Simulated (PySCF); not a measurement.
The PySCF input:
```python
from pyscf import gto, scf, dft, tdscf

mol = gto.Mole()
mol.atom = '''
    B    -0.00000000   -0.00000000   -0.64034455
    F     0.00000000    0.00000000    0.55728834
    H    -0.00000000   -0.00000000   -1.81387235
'''
mol.basis = 'cc-pvdz'
mol.charge = 1
mol.verbose = 3
mol.build()

mf = dft.RKS(mol)
mf.xc = 'pbe0'
mf.kernel()
td = mf.TDDFT()
td.nstates = 5
td.kernel()
td.analyze()
```

Task: What does this run give for the nuclear repulsion energy, lowest excitation energy found, total energy, excitation energies found, HOMO energy, number of basis functions?

Result: 
| Property | Result |
|---|---|
| nuclear repulsion energy | 24.1466 Eh |
| lowest excitation energy found | 11.34 eV |
| total energy | -124.8221 Eh |
| excitation energies found | 11.34, 11.34, 11.73, 11.91, 11.91 eV |
| HOMO energy | -22.29 eV |
| number of basis functions | 33 |
